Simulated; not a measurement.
Reaction (redistribution): `OC[SiH2]O[SiH3]` + `O=CO[SiH2][SiH3]` → `[SiH3]O[SiH2][SiH3]` + `O=CO[SiH2]CO`

Program: an electronic-structure code. Geometries: PBE0-D4/def2-TZVP. ΔE: electronic, gas phase. CCSD(T)/CBS adds triple-zeta CCSD(T) − MP2 to the extrapolated MP2 energy (def2 sets, frozen cores). DFT in def2-TZVPP. B3LYP here is the variant with VWN-RPA as its local correlation; programs differ in this. Each species was taken in one conformer, which may not be the lowest.

```
             level  ΔE (kJ/mol)  difference from CCSD(T)/CBS
            PBE-D4          8.5                          0.4
         r2SCAN-D4          9.2                          1.1
          B3LYP-D4          8.0                         -0.1
           ωB97X-V          8.4                          0.3
           ωB97M-V          9.5                          1.4
            B2PLYP          6.7                         -1.4
    MP2/def2-TZVPP          9.0                          0.9
SCS-MP2/def2-QZVPP          7.6                         -0.5
     MP2/CBS(def2)          8.7                          0.6
    CCSD/CBS(def2)          7.1                         -1.0
       CCSD(T)/CBS          8.1                            0
```

Largest T1 diagnostic among the species: 0.016.

The D4 term adds +3.2 kJ/mol with B3LYP and +1.6 kJ/mol with PBE0; it sums over pairs of atoms, weighted by their polarisabilities, and B3LYP, whose exchange is more repulsive, gets the larger term. In def2-TZVPP, CCSD(T) changes the Hartree–Fock value by +4.9 kJ/mol (the triples alone add +1.0 kJ/mol) and MP2 changes it by +5.5 kJ/mol.

CCSD(T)/CBS has its own doubt, a few kJ/mol and more with outer-core shells, so smaller differences from it don't rank the levels.

Wall times of runs on species here (11 to 13 atoms): PBE-D4/def2-TZVPP single point (4 runs), 2 to 3 s each; B3LYP-D4/def2-TZVPP single point (4 runs), 4.1 to 6.5 s each; B97M-V/def2-TZVPP single point (2 runs), 5.5 to 11 s each; wB97M-V/def2-TZVPP single point (4 runs), 9 to 15 s each; PBE0-D4/def2-TZVP relaxation (4 runs), 33 s to 3.1 min each; CCSD(T)/def2-TZVPP single point (4 runs), 74 s to 5.6 min each. They ran on 4 threads of Arm Neoverse V1 or Arm Neoverse V2 (where recorded). Some hosts were shared with other jobs. The program was a development build.
